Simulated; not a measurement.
Reactions of `[SiH3][CH2][SnH2][SH]`.

Calculated with an electronic-structure code (gas phase, PBE0-D4/def2-TZVP geometries, no zero-point term in ΔE). CCSD(T)/CBS is the MP2 limit (def2-TZVPP, def2-QZVPP) plus CCSD(T) − MP2 in def2-TZVPP, frozen cores. This one scheme is used for every species. Elements past krypton have def2 core potentials. For Sn outer-core shells are correlated without core-valence functions, which leaves a few kJ/mol of doubt a bond. One conformer a species, not always the lowest.

Problem. Order these by ΔE at CCSD(T)/CBS, lowest first. (Best estimate.)
A. `[SiH3][CH2][SnH2][SH]` + H₂O → `[OH][SnH2][CH2][SiH3]` + H₂S
B. `[SiH3][CH2][SnH2][SH]` + HCl → `[SH][SnH2][Cl]` + `C[SiH3]`
C. `[SiH3][CH2][SnH2][SH]` + CH₄ → `[CH3][SnH2][CH2][SiH3]` + H₂S
D. `[SiH3][CH2][SnH2][SH]` + H₂O → `O[CH2][SnH2][SH]` + SiH₄
E. `[SiH3][CH2][SnH2][SH]` + H₂O → `[OH][SnH2][SH]` + `C[SiH3]`
F. `[SiH3][CH2][SnH2][SH]` + NH₃ → `[NH2][SnH2][CH2][SiH3]` + H₂S

Solution. B (-97.8 kJ/mol), E (-26.3 kJ/mol), A (+46.3 kJ/mol), F (+72.3 kJ/mol), C (+85.1 kJ/mol), D (+118.7 kJ/mol).

Largest T1 diagnostic: 0.013, for `[OH][SnH2][SH]`.

Wall-clock times of runs on species here: MP2/def2-QZVPP single point (7 runs), 3.8 to 32 s each. They ran on 2 to 4 threads of various AMD EPYC and Arm Neoverse processors (where recorded), plus one NVIDIA H100 GPU for one of the runs. Some shared hosts and GPUs; development build.
